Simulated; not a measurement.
Consider the formal exchange of groups at the Sn–Cl bond: `[OH][SnH]([Cl])[Br]` + `CCC(C)Cl` → `[CH3][SnH]([OH])[Br]` + `CCC(Cl)Cl`.

Program: an electronic-structure code. Geometries: PBE0-D4/def2-TZVP. ΔE: electronic, gas phase. CCSD(T)/CBS adds triple-zeta CCSD(T) − MP2 to the extrapolated MP2 energy (def2 sets, frozen cores). DFT in def2-TZVPP. Elements past krypton have def2 core potentials. For Br, Sn outer-core shells are correlated without core-valence functions, which leaves a few kJ/mol of doubt a bond. Scalar relativity is left out up to krypton. One conformer a species, not always the lowest.

```json
{"level": "B97M-V", "ΔE (kJ/mol)": "139.2", "difference from CCSD(T)/CBS": "11.7"}
{"level": "r2SCANh-D4", "ΔE (kJ/mol)": "131.8", "difference from CCSD(T)/CBS": "4.3"}
{"level": "BHLYP-D4", "ΔE (kJ/mol)": "137.8", "difference from CCSD(T)/CBS": "10.3"}
{"level": "CAM-B3LYP-D4", "ΔE (kJ/mol)": "131.4", "difference from CCSD(T)/CBS": "3.9"}
{"level": "ωB97M-V", "ΔE (kJ/mol)": "128.4", "difference from CCSD(T)/CBS": "0.9"}
{"level": "B2PLYP", "ΔE (kJ/mol)": "128.9", "difference from CCSD(T)/CBS": "1.4"}
{"level": "PBE", "ΔE (kJ/mol)": "122.4", "difference from CCSD(T)/CBS": "-5.1"}
{"level": "r2SCAN", "ΔE (kJ/mol)": "130.5", "difference from CCSD(T)/CBS": "3.0"}
{"level": "PBE0", "ΔE (kJ/mol)": "128.8", "difference from CCSD(T)/CBS": "1.3"}
{"level": "r2SCANh", "ΔE (kJ/mol)": "131.8", "difference from CCSD(T)/CBS": "4.3"}
{"level": "CAM-B3LYP", "ΔE (kJ/mol)": "131.7", "difference from CCSD(T)/CBS": "4.2"}
{"level": "LC-ωPBE", "ΔE (kJ/mol)": "129.4", "difference from CCSD(T)/CBS": "1.9"}
{"level": "HF/def2-SVP", "ΔE (kJ/mol)": "159.2", "difference from CCSD(T)/CBS": "31.7"}
{"level": "MP2/def2-SVP", "ΔE (kJ/mol)": "142.0", "difference from CCSD(T)/CBS": "14.5"}
{"level": "CCSD(T)/def2-TZVPP", "ΔE (kJ/mol)": "124.7", "difference from CCSD(T)/CBS": "-2.8"}
{"level": "CCSD/CBS(def2)", "ΔE (kJ/mol)": "130.8", "difference from CCSD(T)/CBS": "3.3"}
{"level": "CCSD(T)/CBS", "ΔE (kJ/mol)": "127.5", "difference from CCSD(T)/CBS": "0"}
```

Largest T1 diagnostic among the species: 0.011.

From PBE to PBE0 (25 % exact exchange), in def2-TZVPP and without D4, ΔE moves by +6.4 kJ/mol. Leaving LDA and LC-ωPBE aside and taking each functional with its dispersion term where it has one, the values, not all of them listed here, spread over 17.1 kJ/mol, from PBE-D4 to B97M-V.

CCSD(T)/CBS has its own doubt, a few kJ/mol and more with outer-core shells, so smaller differences from it don't rank the levels.

Wall times of runs on species here (6 to 14 atoms): PBE-D4/def2-TZVPP single point (4 runs), 1.6 to 3.3 s each; PBE0-D4/def2-TZVPP single point (4 runs), 2.1 to 3.3 s each; B3LYP-D4/def2-TZVPP single point (4 runs), 3.3 to 5.5 s each; CCSD(T)/def2-SVP single point (4 runs), 4.7 to 7.5 s each; PBE0-D4/def2-TZVP relaxation (4 runs), 20 s to 1.7 min each; CCSD(T)/def2-TZVPP single point (4 runs), 2 to 4.3 min each. They ran on 4 threads of various Arm Neoverse and Intel Xeon processors. The hosts were shared, and the program was a development build.
